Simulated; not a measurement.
Isolated molecules relaxed with PBE0-D4/def2-TZVP; ΔE leaves out vibrations. CBS: MP2 limit from def2 TZ/QZ plus the TZ coupled-cluster correction, frozen cores. This one scheme is used for every species. DFT in def2-TZVPP. B3LYP here is the variant with VWN-RPA as its local correlation; programs differ in this. For Se outer-core shells are correlated without core-valence functions, which leaves a few kJ/mol of doubt a bond. Scalar relativity is left out up to krypton. Each species was taken in one conformer, which may not be the lowest.

Consider the ligand exchange at a B–C bond: `SCBCl` + H₂Se → `ClB[SeH]` + CH₃SH.

```
             level  ΔE (kJ/mol)  difference from CCSD(T)/CBS
       LDA (SPW92)        -71.3                          1.3
        r2SCAN0-D4        -72.3                          0.3
           ωB97M-V        -66.2                          6.4
            r2SCAN        -75.1                         -2.5
             B3LYP        -71.5                          1.1
         CAM-B3LYP        -66.4                          6.2
RPA@PBE/def2-TZVPP        -71.3                          1.3
     HF/def2-TZVPP        -63.3                          9.3
    MP2/def2-TZVPP        -75.8                         -3.2
     MP2/CBS(def2)        -77.1                         -4.5
       CCSD(T)/CBS        -72.6                            0
```

Largest T1 diagnostic among the species: 0.012.

Leaving LDA and LC-ωPBE aside and taking each functional with its dispersion term where it has one, the values, not all of them listed here, spread over 10.2 kJ/mol, from PBE-D4 to CAM-B3LYP-D4. LDA lies +5.3 kJ/mol from PBE without D4. From BLYP to BHLYP (50 % exact exchange), in def2-TZVPP and without D4, ΔE moves by +6.2 kJ/mol.

CCSD(T)/CBS has its own doubt, a few kJ/mol and more with outer-core shells, so smaller differences from it don't rank the levels.

Wall-clock times of runs on species here (3 to 8 atoms): LC-wPBE/def2-TZVPP single point (3 runs), 0.4 to 4.2 s each; PBE0-D4/def2-TZVPP single point (4 runs), 0.35 to 5 s each; B3LYP-D4/def2-TZVPP single point (4 runs), 0.5 to 7.5 s each; B97M-V/def2-TZVPP single point (4 runs), 0.9 to 11 s each; PBE0-D4/def2-TZVP relaxation (4 runs), 2.7 s to 2 min each; PBE0-D4/def2-TZVP vibrational analysis (4 runs), 4.5 s to 2.8 min each. They ran on 2 to 4 threads of various AMD EPYC and Intel Xeon processors (where recorded). Some hosts were shared with other jobs. The program was a development build.
